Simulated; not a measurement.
Input (RPA@PBE/def2-TZVPP):

Input:
```yaml
crystal:
  periodic: [false, false, false]
  atoms:
    - {symbol: Y, position_ang: [-0.00000000, -0.00000000, -0.04795507]}
    - {symbol: H, position_ang: [0.00000000, 0.00000000, 1.87024792]}
basis:
  gaussian:
    orbitals: def2-TZVPP
hamiltonian:
  xc: pbe
magnetization: {spin_polarized: false}
correlation: {method: rpa, electrons: outside_noble_gas}
```

End of the output:

```
455 factors; integrals over basis functions are off by at most 8.8e-4 eV
mean field: 0.17 GiB planned
mean field evaluation 1: about -1055.1490 eV, gradient 1.7e1 eV
mean field evaluation 2: about -1055.1373 eV, gradient 1.7e1 eV
mean field evaluation 4: about -1056.3618 eV, gradient 4.5e0 eV
mean field evaluation 8: about -1056.4384 eV, gradient 5.7e-1 eV
mean field evaluation 16: about -1056.4395 eV, gradient 1.0e-5 eV
mean field evaluation 32: about -1056.4444 eV, gradient 9.0e-2 eV
mean field evaluation 64: about -1053.6302 eV, gradient 6.9e-1 eV
mean field evaluation 96: about -1053.7951 eV, gradient 6.2e-1 eV
mean field evaluation 128: about -1051.3902 eV, gradient 2.4e1 eV
mean field -1056.43949991 eV, -38.8234355413 hartree, gradient 2.7e-7 eV, S^2 0.000000; 8 other end points of the search recorded, 0 dependent functions left out; unrestricted orbitals would lower it
4 core orbitals not correlated
reference -1044.53437937 eV, -38.3859304310 hartree; 2, 2 occupied and 64, 64 virtual orbitals, 455 factors
Total energy: -1048.63838722 eV, -38.5367499378 hartree
```
